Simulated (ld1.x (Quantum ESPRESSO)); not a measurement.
**strontium (Sr): RRKJ pseudisation with PBE, scalar-relativistic reference atom.**

Input for ld1.x (Quantum ESPRESSO) 7.5:

```
&input
   title='Sr', zed=38., rel=1, dft='PBE', iswitch=3,
   config='[Kr] 4d1 5s1 5p0',
   nld=3, rlderiv=2.85, eminld=-4.0, emaxld=5.0, deld=0.02
 /
 &inputp
   pseudotype=2, tm=.false., lloc=2,
   nlcc=.false.,
   file_pseudopw='Sr.UPF', file_wfcaegen='ae.wfc', file_wfcncgen='nc.wfc', file_beta='beta', file_chi='chi'
 /
3
5S  1  0   1.00   0.00  2.60  2.60  0.0
4P  2  1   6.00   0.00  2.20  2.20  0.0
4D  3  2   1.00   0.00  2.35  2.35  0.0
 &test
   configts(1)='4p6 4d1 5s1 5p0'
 /
```

Command:

```bash
ld1.x < Sr.in > Sr.out
```

Output (shortened: banner, matrices, multipoles, cross overlaps and the repeated all-electron block are left out):

```
[... start of the log left out ...]
     Ekin =    6520.859407 Ry,    3260.429703 Ha,   88720.811989 eV
     Encl =  -15316.508127 Ry,   -7658.254064 Ha, -208391.709295 eV
     Eh   =    2646.755880 Ry,    1323.377940 Ha,   36010.948277 eV
     Exc  =    -209.926562 Ry,    -104.963281 Ha,   -2856.196382 eV

     normalization and overlap integrals

     s(1S/1S) =  1.000000  <r> =   0.0392  <r2> =    0.0021  r(max) =   0.0257
     s(2S/2S) =  1.000000  <r> =   0.1725  <r2> =    0.0351  r(max) =   0.1459
     s(2P/2P) =  1.000000  <r> =   0.1504  <r2> =    0.0277  r(max) =   0.1165
     s(3S/3S) =  1.000000  <r> =   0.4920  <r2> =    0.2779  r(max) =   0.4382
     s(3P/3P) =  1.000000  <r> =   0.4985  <r2> =    0.2901  r(max) =   0.4328
     s(4S/4S) =  1.000000  <r> =   1.3606  <r2> =    2.1063  r(max) =   1.1911
     s(4P/4P) =  1.000000  <r> =   1.5767  <r2> =    2.8711  r(max) =   1.3330
     s(3D/3D) =  1.000000  <r> =   0.4983  <r2> =    0.3027  r(max) =   0.3772
     s(4D/4D) =  1.000000  <r> =   4.0634  <r2> =   22.1705  r(max) =   2.2253
     s(5S/5S) =  1.000000  <r> =   4.4756  <r2> =   22.9363  r(max) =   3.7619
     s(5P/5P) =  1.000000  <r> =   6.3099  <r2> =   46.1754  r(max) =   5.1419

     ------------------------ End of All-electron run ------------------------

     --------------------- Generating NC pseudopotential ---------------------

      Generating local pot.: lloc=2, matching radius rcloc =   2.3500
     Message from routine compute phi:
     negative determinant

      ld=   0.641515 f2ae -0.326244 faenor  0.095055
           0        1222        1221   100.72699530105017

 %%%%%%%%%%%%%%%%%%%%%%%%%%%%%%%%%%%%%%%%%%%%%%%%%%%%%%%%%%%%%%%%%%%%%%%%%%%%%%
     Error in routine compute_chi (1):
     n is too large
 %%%%%%%%%%%%%%%%%%%%%%%%%%%%%%%%%%%%%%%%%%%%%%%%%%%%%%%%%%%%%%%%%%%%%%%%%%%%%%

     stopping ...
```

The run stopped because the Bessel-function wave could not be built (negative determinant in compute_phi), and the routine for χ then failed on it.

The run took about 0.12 s on one core of a shared server CPU.
